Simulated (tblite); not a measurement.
C3H4ClO2Si (doublet state).
SMILES with atom numbers: `[Cl:1][C:2]1=[CH:3][O:4][SiH:5][O:6][CH2:7]1` (hydrogens: H8 on C3; H9 on Si5; H10, H11 on C7)

Cartesian coordinates in Å at the GFN2-xTB level; atoms count from 1:
```
atom  x, y, z in Å
Cl1    0.4877   -2.5665    0.8541
C2     0.3100   -0.9430    0.2924
C3     1.3882   -0.1872    0.0902
O4     1.3341    1.0824   -0.3453
Si5   -0.0603    1.7432   -0.9386
O6    -1.1927    0.5776   -0.8487
C7    -1.1017   -0.5020    0.0527
H8     2.3928   -0.5484    0.2627
H9    -0.2994    2.8860   -0.0729
H10   -1.6793   -1.3290   -0.3740
H11   -1.5740   -0.2105    1.0014
```

Level: GFN2-xTB in tblite, geometry and Hessian alike; calculated harmonic values, unscaled, isolated species. Errors from tens to a few hundred cm⁻¹ against measured bands are possible. Modes of hydrogen on silicon can be 10 to 20 % off. One conformer, not necessarily the lowest. Open shells enter through the occupations alone, without spin polarisation, and single modes of such species can be off by tens of per cent.

Harmonic wavenumbers (cm⁻¹): 78.6, 146.1, 253.7, 267.3, 318.2, 375.8, 453.7, 509.1, 559.9, 626.0, 728.9, 789.1, 802.6, 864.1, 978.1, 1015.9, 1057.3, 1180.5, 1187.6, 1274.4, 1310.1, 1458.7, 1674.1, 2313.5, 2875.7, 2941.1, 3061.6.

A = 4667, B = 1194, C = 968.0 MHz; mass 134.967 u (most abundant isotopes); point group C1, symmetry number 1; spin multiplicity 2.

Task: Zero-point energy?

Result: ½Σν̃ = 14551 cm⁻¹ = 41.60 kcal/mol.

Task: Entropy at 400 K, 1 bar (ideal gas, RRHO, classical rotation)?

Result: Translation 42.10, rotation 29.35, vibration 22.66, spin (R ln 2) 1.38: S = 95.5 cal/(mol K).

Task: And Cp and H(400 K) − H(0)?

Result: Cp = 33.68 cal/(mol K), of which vibrations give 25.74 (their classical limit is 27 R = 53.7); H(400 K) − H(0) = 8.27 kcal/mol without the zero-point energy, 5.09 from vibrations.

Task: Blend soft modes into free rotors: weight 1/[1 + (100 cm⁻¹/ν̃)⁴] for the oscillator and the rest for a rotor with moment μB/(μ + B), μ = h/(8π²ν), B = 10⁻⁴⁴ kg m². What vibrational entropy results?

Result: 21.76 cal/(mol K) in place of 22.66, which changes −T·S at 400 K by +0.36 kcal/mol.

Task: How do the functions run with temperature in this model?

Result: 
```
 T (K)  S (cal/(mol K))  Cp (cal/(mol K))  H − H(0) (kcal/mol)  G − H(0) (kcal/mol)  ln q(vib)
   150             71.3              17.3                 1.78                -8.92       1.20
   250             81.9              24.5                 3.87               -16.59       2.63
298.15             86.5              27.7                 5.13               -20.65       3.38
   600            110.8              41.9                15.90               -50.60       8.17
   900            129.3              49.1                29.66               -86.74      12.61
```

q(vib) and H(0) count from the zero-point level.

Task: What must be added to the electronic energy to get the Gibbs energy at 400 K and 1 bar?

Result: ZPE + [H(400 K) − H(0)] − T·S = 41.60 + 8.27 − 38.19 = 11.68 kcal/mol.

Task: Which modes carry the vibrational entropy at 400 K?

Result: 78.6 cm⁻¹: 4.50; 146.1 cm⁻¹: 3.29; 253.7 cm⁻¹: 2.24; 267.3 cm⁻¹: 2.14; 318.2 cm⁻¹: 1.82; 375.8 cm⁻¹: 1.53 cal/(mol K); the other 21 give 7.13 together.

Hindered rotation and anharmonicity are outside this model. Other conformers, if any are populated, would add a mixing term that is left out. The structure is chiral; the term R ln 2 for an equal mix with its mirror image is left out.

Run time: the GFN2-xTB harmonic vibrations run behind this (11 atoms in its input) took 0.51 s of wall time on one thread of Arm Neoverse N1. The host was shared with other jobs.
